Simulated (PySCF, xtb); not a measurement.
C₃H₇FSi, SMILES C=CC[SiH2]F.

Coordinates come from a B3LYP-D3(BJ)/def2-SVP optimisation. Other conformers were not sampled.

Calculation: C-PCM-PBE0/def2-SVP in PySCF 2.14.0.

The values are the electrostatic part of the solvation free energy, E(continuum) − E(gas) at the gas-phase geometry, in a cavity of scaled van der Waals radii (PySCF's table); cavitation and dispersion terms are not included. In vacuum the orbital gap is 7.32 eV. The dipole moment in vacuum is 1.50 D.

Computed values in water (ε = 78.36), cyclohexanone (ε = 15.62), N,N-dimethylformamide (ε = 37.22):
| solvent | ε | ΔG(elec) (kcal/mol) | dipole (D) | gap (eV) |
|---|---|---|---|---|
| water | 78.36 | -2.7 | 1.67 | 7.31 |
| cyclohexanone | 15.62 | -2.5 | 1.66 | 7.31 |
| N,N-dimethylformamide | 37.22 | -2.6 | 1.67 | 7.31 |

For comparison, GFN2-xTB/ALPB(water) (xtb, at the GFN2-xTB geometry, all terms of that model) gives -0.2 kcal/mol.
